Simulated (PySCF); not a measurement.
Spinor energies of Mt(78+) (meitnerium, charge +78)

Start: [Ar] 3d10 4s2 4p1; 4p3/2 filled at m_j = +3/2. Calculated with PySCF 2.14 in an even-tempered Gaussian basis (15 s from 18 bohr⁻², ratio 2.8; 14 p from 23 bohr⁻², ratio 2.8; 8 d from 41 bohr⁻², ratio 2.8; 4 f from 91 bohr⁻², ratio 3): generalised Hartree-Fock with the X2C-1e Hamiltonian and a Gaussian nucleus; one run each with spin-orbit coupling (SO) screened by Boettger's factors, then bare. This is a chosen level, not necessarily the ground level.

```tsv
spinor shell	electrons	ε, screened SO (eV)	ε, bare SO (eV)	weight of nominal j (bare SO)	rms radius, bare SO (bohr)
1s1/2	2	-184188.1	-184176.1	1.000	0.0114
2s1/2	2	-41631.2	-41627.5	1.000	0.0466
2p1/2	2	-40592.1	-40802.6	1.000	0.0380
2p3/2	4	-31287.5	-31250.8	1.000	0.0503
3s1/2	2	-14986.2	-14985.2	1.000	0.119
3p1/2	2	-14521.8	-14572.7	1.000	0.111
3d3/2	4	-11516.4	-11544.4	1.000	0.114
3d5/2	6	-11091.3	-11075.2	1.000	0.119
4s1/2	2	-7297.0	-7296.7	1.000	0.247
4p3/2	1	-6315.1	-6311.6	1.000	0.259
```

Q: Where does 3p3/2 lie, and what is the 3p spin-orbit splitting (bare SO)?

A: At -12164.4 eV, 2408.3 eV above 3p1/2.

```tsv
quantity	screened SO	bare SO
E (hartree)	-37753.94080	-37767.72710
M_J	3/2	3/2
⟨J²⟩	3.750	3.750
⟨L²⟩	2.383	2.403
⟨S²⟩	1.133	1.154
```

Each row is a mean over spinors that exchange with the open shell spreads, by up to 21.522 eV (4s1/2).

Breit and QED terms are absent; they matter most for the inner s and p1/2 levels.

Densities and radii are taken from the X2C orbitals without a picture-change correction, which distorts them close to the nucleus.
